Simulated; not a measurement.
Polarisability of neutral fermium, [Rn] 5f12 7s2, at imaginary frequency. All-electron calculation, scalar-relativistic Kohn-Sham, exchange-only LDA, spin-polarised, spherical densities, finite nucleus; open shells are filled with parallel spins first (spin-orbit coupling, left out, can overturn this in heavy ions); Fermi nuclear charge, rms radius 5.89 fm (estimated from 0.836 A^(1/3) + 0.57 fm). Program: a radial shooting solver on a logarithmic mesh with Libxc functionals. Response by self-consistent Sternheimer equations with the Hartree and adiabatic exchange-only LDA kernel, the relativistic mass of each level held fixed and spin-orbit coupling left out.

w (hartree)  alpha1(iw) (bohr^3)
0.00266                    121.4
0.0143                     120.1
0.0360                     113.6
0.0697                     97.13
0.118                      72.33
0.186                      47.99
0.280                      30.10
0.413                      18.83
0.605                      12.07
0.892                      7.867
1.35                       5.008
2.12                       2.939
3.59                       1.480
6.94                      0.5631
17.5                      0.1243

Static values: alpha1 = 121.5 bohr^3 (18.00 angstrom^3; uncoupled 223.5). C6 = 1717, triple-dipole C9 = 146300 atomic units. One-pole (London) frequency 4 C6 / (3 alpha1^2) = 0.155 hartree, against 0.118 for minus the highest occupied eigenvalue. Recommended static value: 113 bohr^3 (Schwerdtfeger and Nagle, 2023 table).

The run behind this took 4.5 s of wall time on one thread (processor not recorded).
